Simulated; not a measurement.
A set of 12 reactions (ligand exchange), with CCSD(T)/CBS values in kJ/mol:

```
                                                                                            reaction      ΔE
                                                      `OC[O][GaH][F]` + H₂S → `[F][GaH][SH]` + `OCO`    -6.9
               `C=C(C)[SiH2][AlH2]` + `O[SiH](O)[SiH3]` → `O[SiH]([SiH3])[O][AlH2]` + `C=C(C)[SiH3]`  -163.5
                                    `ClB(Cl)[Si](Cl)(Cl)Cl` + CH₃NH₂ → `CNB(Cl)Cl` + `Cl[SiH](Cl)Cl`  -149.8
                                                          `CO[SiH](N)S` + HCl → `CO[SiH](S)Cl` + NH₃   -37.6
                                         `F[SiH](F)N[SiH2]Cl` + `OCF` → `FCO[SiH2]Cl` + `N[SiH](F)F`   -30.6
                                          `S[SiH2][SnH2][SH]` + H₂Te → `S[SiH2][TeH]` + `[SH][SnH3]`   -25.8
                                       `BOC(O)[SiH3]` + `C[SiH](F)P` → `BP[SiH](C)F` + `OC(O)[SiH3]`    92.2
                      `B[SiH]([GeH3])C#N` + `C=CN[SiH2]Cl` → `C=C[N]([GeH3])[SiH2]Cl` + `B[SiH2]C#N`    13.3
                                               `C=C(C)[SiH2][AlH2]` + H–F → `F[SiH2][AlH2]` + `C=CC`  -116.9
                               `O[SiH2]S[SiH2]Cl` + `N[SiH](O)F` → `O[SiH2]N[SiH](O)F` + `S[SiH2]Cl`     5.8
`[AlH2][O][SiH2][SiH3]` + `[OH][Sn]([F])([F])[F]` → `[F][Sn]([F])([F])[O][SiH3]` + `[AlH2][O][SiH3]`  -104.4
                                          `[OH][GeH]([Cl])[Br]` + PH₃ → `[OH][GeH]([PH2])[Br]` + HCl    46.4
```

Gas-phase electronic energies from the program, PBE0-D4/def2-TZVP geometries. CCSD(T)/CBS adds triple-zeta CCSD(T) − MP2 to the extrapolated MP2 energy (def2 sets, frozen cores). This one scheme is used for every species. DFT in def2-TZVPP. B3LYP here is the variant with VWN-RPA as its local correlation; programs differ in this. Elements past krypton have def2 core potentials. For Br, Ga, Ge, Sn, Te outer-core shells are correlated without core-valence functions, which leaves a few kJ/mol of doubt a bond. Scalar relativity is left out up to krypton. One conformer a species, not always the lowest. Close contacts that the SMILES don't draw, and that count in the energies: Ga···O 2.12 Å in `OC[O][GaH][F]`.

(1) Give the mean, mean absolute and largest difference (level minus CCSD(T)/CBS, kJ/mol) for: PBE-D4, PBE0-D4, ωB97X-V, ωB97M-V, PBE, PBE0, B3LYP, HF/def2-TZVPP, SCS-MP2/def2-TZVPP, CCSD/def2-TZVPP, HF/def2-QZVPP, SCS-MP2/def2-QZVPP, HF/CBS(def2), CCSD/CBS(def2). (Best estimate.)

The largest T1 diagnostic in the set is 0.015, for `[OH][Sn]([F])([F])[F]` (customary mark 0.02).

CCSD(T)/CBS is a level of theory with its own doubt, and the functionals carry their triple-zeta basis error, so these figures describe this set and don't rank the functionals.

Results:

(1) The calculation gave: 
```csv
level,mean,mean absolute,largest
PBE-D4,7.9,13.1,33.9
PBE0-D4,5.2,9.0,22.8
ωB97X-V,0.6,2.8,-7.7
ωB97M-V,-0.2,2.9,-5.7
PBE,6.1,11.5,33.2
PBE0,3.6,8.1,22.5
B3LYP,-1.9,7.7,-21.7
HF/def2-TZVPP,-9.8,16.6,-37.7
SCS-MP2/def2-TZVPP,-3.1,6.6,-12.7
CCSD/def2-TZVPP,-0.9,4.0,-7.8
HF/def2-QZVPP,-10.6,17.7,-40.1
SCS-MP2/def2-QZVPP,-3.8,6.1,-13.7
HF/CBS(def2),-10.7,17.8,-40.4
CCSD/CBS(def2),-1.6,2.6,-6.4
```

Wall-clock times of runs on species here (2 to 14 atoms): PBE-D4/def2-TZVPP single point (46 runs), 0.2 to 15 s each on 2 to 8 threads, plus one NVIDIA H100 GPU for 2 of the runs; wB97X-V/def2-TZVPP single point (46 runs), 0.4 to 18 s each on 2 to 8 threads, plus one NVIDIA H100 GPU for 2 of the runs; CCSD(T)/def2-QZVPP single point (12 runs), 0.75 to 33 s each on 2 threads, plus one NVIDIA H100 GPU for 6 of the runs; wB97M-V/def2-TZVPP single point (46 runs), 0.55 to 24 s each on 2 to 8 threads, plus one NVIDIA H100 GPU for 2 of the runs; PBE0-D4/def2-TZVP relaxation (46 runs), 0.6 s to 2.5 min each on 2 to 8 threads, plus one NVIDIA H100 GPU for 4 of the runs; PBE0-D4/def2-TZVP vibrational analysis (41 runs), 1.2 s to 4.1 min each on 2 to 8 threads, plus one NVIDIA H100 GPU for 2 of the runs. They ran on various AMD EPYC, Arm Neoverse and Intel Xeon processors (where recorded). Some hosts and some GPUs were shared, and the program was a development build.
